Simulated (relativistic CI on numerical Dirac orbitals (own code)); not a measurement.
**What each ingredient does to the levels of Ra77+**

Base calculation: Dirac-Coulomb-Breit CI, separate exchange-only KLI orbitals for each configuration, model QED (radiative potential, 1s self-energy scaled to tabulated hydrogen-like ionisation energies), unscaled Slater integrals.

Configurations in the expansion (outside the closed core [Ne]): 3s, 3p, 3d, 4s, 4p, 4d, 4f, 5s, 5p, 5d, 5f, 5g, 6s, 6p, 6d, 7s, 7p. Levels of other configurations are missing.

Variants: (1) Breit term removed. Shifts of the energy above 3s ²S1/2, in eV, for the lowest level and the first level of each name with at least 55 % of one term (blank where a level changes its place among those of its configuration and J or its character, or is not in the variant):

| Level | Base | Δ(1) |
| --- | --- | --- |
| 3s ²S1/2 | 0.00 | 0.00 |
| 3p ²P°1/2 | 212.21 | -8.01 |
| 3p ²P°3/2 | 1075.60 | +0.74 |
| 3d ²D3/2 | 1306.90 | +3.01 |
| 3d ²D5/2 | 1494.78 | +7.48 |
| 4s ²S1/2 | 4994.06 | +7.15 |
| 4p ²P°1/2 | 5081.08 | +4.01 |
| 4p ²P°3/2 | 5434.74 | +7.27 |
| 4d ²D3/2 | 5522.36 | +8.44 |
| 4d ²D5/2 | 5603.51 | +10.15 |
| 4f ²F°5/2 | 5647.70 | +11.32 |
| 4f ²F°7/2 | 5683.60 | +11.55 |
| 5s ²S1/2 | 7206.03 | +9.46 |
| 5p ²P°1/2 | 7249.45 | +7.92 |
| 5p ²P°3/2 | 7427.01 | +9.47 |
| 5d ²D3/2 | 7469.83 | +10.11 |
| 5d ²D5/2 | 7511.63 | +10.94 |
| 5f ²F°5/2 | 7533.63 | +11.42 |
| 5f ²F°7/2 | 7552.11 | +11.58 |
| 5g ²G7/2 | 7555.10 | +11.63 |
| 5g ²G9/2 | 7566.01 | +11.63 |
| 6s ²S1/2 | 8373.31 | +10.42 |

At this charge energies of transitions that change n are usually good to better than 1 %, and those within a shell (Δn = 0) to a few per cent.

Ionisation energy from the two ground configurations alone: base 10887.9 eV; Breit term removed 10899.6 eV. The NIST ASD value (theoretical) is 10890 eV.

Run times: of two timed runs behind this, the shorter took 0.27 s of wall time and the longer 0.74 s, on one thread (processor not recorded).
